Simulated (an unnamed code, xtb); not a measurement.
## Two isomers of C3HF2NSe

Structure X is `Fc1c[se]c(F)n1`, a singlet and structure Y is `Fc1cnc(F)[se]1`, a singlet. Both are isolated molecules in the gas phase, relaxed with B3LYP/def2-SVP.

X (Å):

```csv
atom,x (Å),y (Å),z (Å)
C,-1.9110,1.5807,1.1314
C,-1.6940,0.7623,2.1984
C,-0.3424,0.4614,0.1091
F,-2.8159,2.5498,1.1321
F,0.4845,0.1021,-0.8501
N,-1.1788,1.4222,-0.0086
Se,-0.3306,-0.4592,1.7626
H,-2.2017,0.7780,3.1601
```

Y (Å):

```xyz
8

C    -2.4150    1.0394    0.9877
C    -1.4282    1.8037    1.5264
C    -0.0896    0.1697    0.8641
F    -3.7063    1.3227    0.9522
F     1.0278   -0.5049    0.6708
N    -0.1449    1.2998    1.4457
Se   -1.7320   -0.5702    0.2451
H    -1.6078    2.7685    2.0040
```

Question: Estimate which is lower in electronic energy at CCSD(T)/def2-SVP + ΔMP2/def2-TZVPP, and by roughly how much.

Answer: The CCSD(T)/def2-SVP + ΔMP2/def2-TZVPP calculation puts structure X lower, by 7.6 kcal/mol.

Level by level:

```csv
level,geometry,E(Y) − E(X) (kcal/mol),departure from the last row (kcal/mol),"job, with rough time for the two"
GFN2-xTB,GFN2-xTB,+2.1,−5.5,optimisation
HF/STO-3G,GFN2-xTB,+2.9,−4.7,"single point, 1 s"
r2SCAN-D4/def2-SVP,GFN2-xTB,+7.9,+0.3,"single point, 5.1 s"
B3LYP/def2-SVP,B3LYP/def2-SVP,+7.3,−0.3,"optimisation, 54 s"
HF/def2-SVP,B3LYP/def2-SVP,+9.5,+1.9,part of the CCSD(T) run
MP2/def2-SVP,B3LYP/def2-SVP,+8.1,+0.5,part of the CCSD(T) run
CCSD(T)/def2-SVP,B3LYP/def2-SVP,+7.6,0.0,single point
CCSD(T)/def2-SVP + ΔMP2/def2-TZVPP,B3LYP/def2-SVP,+7.6,,"single point, 84 s"
```

As drawn, both hold the same kinds of bond in the same numbers.

None of the levels shown reverses the order. The largest departure from CCSD(T)/def2-SVP + ΔMP2/def2-TZVPP is that of GFN2-xTB, 5.5 kcal/mol. The last row adds to CCSD(T) the change of the MP2 difference between the two basis sets, here 0.0 kcal/mol.

With thermal terms from frequencies at re-optimised GFN2-xTB minima (ideal gas, soft modes damped towards free rotors, one conformer each, 298.15 K, 1 atm): on the last row, ΔE + ΔZPE = +7.6, ΔH = +7.7, ΔG = +7.6 kcal/mol.

The correlated steps freeze 15 core orbitals; the filled d shell of Se is correlated, in a basis made for valence electrons. Codes used: unnamed code, xtb 6.7.1; the last row on 2 threads of Intel(R) Xeon(R) Processor @ 2.70GHz on a shared host.
